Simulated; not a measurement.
Reaction (redistribution): `BC([SiH3])Cl` + `[CH3][AlH][AlH][F]` → `[BH2][AlH][AlH][CH3]` + `FC([SiH3])Cl`

Gas-phase electronic energies from the program, PBE0-D4/def2-TZVP geometries. CCSD(T)/CBS adds triple-zeta CCSD(T) − MP2 to the extrapolated MP2 energy (def2 sets, frozen cores). DFT in def2-TZVPP. B3LYP here is the variant with VWN-RPA as its local correlation; programs differ in this. HSE06 is defined as in plane-wave codes. Each species was taken in one conformer, which may not be the lowest.

```csv
level,ΔE (eV)
r2SCAN-D4,3.32
HSE06-D4,3.26
BHLYP-D4,3.44
PBE,3.14
B3LYP,3.31
HF/def2-TZVPP,3.37
MP2/def2-TZVPP,3.63
CCSD(T)/def2-TZVPP,3.40
```

(1) What does CCSD(T)/CBS give? (An estimate is asked.)

Largest T1 diagnostic among the species: 0.013.

## Answers

(1) The calculation gave: +3.46 eV. The listed levels differ from it by -0.14, -0.20, -0.02, -0.32, -0.15, -0.09, 0.17, -0.06 eV.

From PBE to PBE0 (25 % exact exchange), in def2-TZVPP and without D4, ΔE moves by +0.11 eV. The D4 term adds +0.04 eV with B3LYP and +0.02 eV with PBE0; it sums over pairs of atoms, weighted by their polarisabilities, and B3LYP, whose exchange is more repulsive, gets the larger term. Leaving LDA and LC-ωPBE aside and taking each functional with its dispersion term where it has one, the values, not all of them listed here, spread over 0.28 eV, from revPBE-D4 to BHLYP-D4. LDA lies +0.06 eV from PBE without D4.

CCSD(T)/CBS has its own doubt, a few kJ/mol and more with outer-core shells, so smaller differences from it don't rank the levels.

Wall-clock times of runs on species here (8 to 11 atoms): revPBE-D4/def2-TZVPP single point (4 runs), 2 to 4.8 s each; PBE0-D4/def2-TZVPP single point (4 runs), 3.2 to 7.5 s each; r2SCAN-D4/def2-TZVPP single point (4 runs), 4.6 to 9 s each; PBE0-D4/def2-TZVP vibrational analysis (4 runs), 90 s to 4.4 min each. They ran on 2 threads of various AMD EPYC, Arm Neoverse and Intel Xeon processors. The hosts were shared, and the program was a development build.
